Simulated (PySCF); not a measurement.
Input for PySCF:
```python
from pyscf import gto, scf, dft, solvent

mol = gto.Mole()
mol.atom = '''
    O     0.000000    0.311463    1.009260
    C     0.000000    0.311463   -0.210855
    H     0.000000   -0.622927   -0.798405
'''
mol.basis = 'cc-pvdz'
mol.charge = -1
mol.spin = 0
mol.verbose = 3
mol.build()

mf = dft.RKS(mol)
mf.xc = 'm062x'
mf = mf.PCM()
mf.with_solvent.method = 'IEF-PCM'
mf.with_solvent.eps = 7.4257
mf.kernel()
```

Q: What does this run give for the number of basis functions, Mulliken (on the basis functions themselves) charges in atom order, HOMO-LUMO gap?

A: 
The number of basis functions is 33, the Mulliken (on the basis functions themselves) charges in atom order comes out as O1 -0.41, C2 -0.41, H3 -0.18 and the HOMO-LUMO gap is 6.50 eV.
